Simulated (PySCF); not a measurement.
How methods differ on the ionisation energy of Lr(66+)

Lr(66+) [Kr] 4d1 [4d3/2^1, M_J = 3/2] → Lr(67+) [Kr], as a difference of total energies. Computed with PySCF 2.14 in an uncontracted even-tempered set (15 s from 13 bohr⁻², ratio 2.8; 14 p from 17 bohr⁻², ratio 2.8; 9 d from 17 bohr⁻², ratio 2.8; 3 f from 59 bohr⁻², ratio 3), with the two-component X2C-1e Hamiltonian. Correlated levels: [Ar] 3d10 frozen; the 88 highest virtual spinors dropped. "Screened" scales the spin-orbit matrix elements by Boettger's factors to mimic the two-electron term; Breit and QED terms are absent.

```tsv
method	ionisation energy (eV)
GHF (spin-free)	4564.1
GMP2 (spin-free)	4563.8
GHF (screened spin-orbit)	4627.7
GMP2 (screened spin-orbit)	4627.6
```

Breit and QED terms and the two-electron picture change are absent.

The spin-free rows lack the spin-orbit shift.

For comparison: 4630 ± 40 eV (theoretical estimate listed by NIST; NIST Atomic Spectra Database, ionization energies).
